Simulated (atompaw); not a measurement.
# Pseudopotential generation for Ra (Z = 88): PAW (atompaw), PBE, scalar-relativistic.

atompaw 4.2.0.5 input, output lines left out:

```
Ra 88
GGA-PBE scalarrelativistic loggrid 2001 logderivrange -2 5 176
7 7 6 4 0 0
7 1 0
6 2 0
0 0 0
c
c
c
c
c
c
v
c
c
c
c
c
v
c
c
c
v
c
2
3.00 2.20 2.20 2.15
y
0.25
n
y
0.55
n
y
2.35
n
modrrkj vanderbiltortho besselshape
3 -0.5 vpsmatchnc
3.00
3.00
3.00
3.00
3.00
3.00
```

All-electron outer shells of the reference configuration (PBE, scalar-relativistic, ld1.x):

```json
{"shell": "6s", "level (eV)": "-34.97", "outermost node (bohr)": "0.86", "outermost maximum (bohr)": "1.53"}
{"shell": "6p", "level (eV)": "-16.58", "outermost node (bohr)": "0.98", "outermost maximum (bohr)": "1.84"}
{"shell": "7s", "level (eV)": "-3.28", "outermost node (bohr)": "2.00", "outermost maximum (bohr)": "4.10"}
{"shell": "6d", "level (eV)": "-1.31", "outermost node (bohr)": "1.22", "outermost maximum (bohr)": "3.03"}
{"shell": "7p", "level (eV)": "-1.01", "outermost node (bohr)": "2.56", "outermost maximum (bohr)": "5.74"}
```

Question: Does this generation succeed?

Answer: No. atompaw 4.2.0.5 stopped with "atompaw: The overlap operator has at least one negative eigenvalue!": the overlap operator built from these waves and projectors is not positive definite.

Cost: the atompaw run behind this lasted 12 s of wall time on one thread (processor not recorded).
